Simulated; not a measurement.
`[InH2][B]1CO1` + `CCO` → `CC[O][InH2]` + `B1CO1` at 700 K and 1 bar (cleavage of the In–B bond).

Gas-phase electronic energies from the program, PBE0-D4/def2-TZVP geometries. CCSD(T)/CBS is the MP2 limit (def2-TZVPP, def2-QZVPP) plus CCSD(T) − MP2 in def2-TZVPP, frozen cores. def2 core potentials past Kr. For In outer-core shells are correlated without core-valence functions, which leaves a few kJ/mol of doubt a bond. One conformer a species, not always the lowest.

```csv
species,CCSD(T)/CBS energy (Eh),H − E (kJ/mol),S (J/(mol·K))
`[InH2][B]1CO1`,-330.19118,184.4,426.4
`CCO`,-154.88256,262.0,346.5
`CC[O][InH2]`,-345.28422,289.5,465.1
`B1CO1`,-139.80191,150.0,304.8
```

H − E and S are ideal-gas, rigid-rotor, harmonic terms from PBE0-D4/def2-TZVP, for one conformer and one mirror image of each species. 1 Eh = 2625.50 kJ/mol, R = 8.31446 J/(mol·K).

**Question.** By hand: ΔE, ΔH, ΔS and ΔG.

**Answer.** ΔE = (-345.28422) + (-139.80191) − (-330.19118) − (-154.88256) = -0.01239 Eh = -32.5 kJ/mol. Δ(H − E) = 289.5 + 150.0 − 184.4 − 262.0 = -6.9, so ΔH = -39.4 kJ/mol. ΔS = 465.1 + 304.8 − 426.4 − 346.5 = -3.0 J/(mol·K). ΔG = -39.4 − 700 × (-3.0)/1000 = -37.3 kJ/mol.

**Question.** By hand: the equilibrium constant, and the temperature at which ΔG would vanish if ΔH and ΔS stayed fixed.

**Answer.** log₁₀ K = −ΔG/(RT ln 10) = 2.8. ΔG = 0 at ΔH/ΔS = 13133 K, far beyond where these terms or the molecules hold.

The number of gas molecules stays the same, so ΔS is small and ΔH decides. A doubt of 5 kJ/mol in ΔE shifts log₁₀ K by 0.4 here. Other conformers and mirror images would add mixing entropy, several J/(mol·K) or more a flexible species. Modes under 60 cm⁻¹, often nearly free rotors, make the harmonic entropy too high. These are equilibria of isolated gas molecules and say nothing of rates. Largest T1 diagnostic: 0.016 (customary marks: 0.02 for closed shells, 0.045 for open ones).

Wall times of runs on species here (6 to 11 atoms): PBE0-D4/def2-TZVPP single point (4 runs), 1.1 to 4.4 s each on 2 threads; MP2/def2-QZVPP single point (4 runs), 5.5 to 19 s each on 2 threads, plus one NVIDIA H100 GPU for one of the runs; CCSD(T)/def2-TZVPP single point (4 runs), 8 s to 1.9 min each on 2 threads, plus one NVIDIA H100 GPU for one of the runs; PBE0-D4/def2-TZVP vibrational analysis (4 runs), 29 s to 5.3 min each on 2 threads. The processor was Arm Neoverse V1 (where recorded). Some hosts and some GPUs were shared with other jobs. The program was a development build.
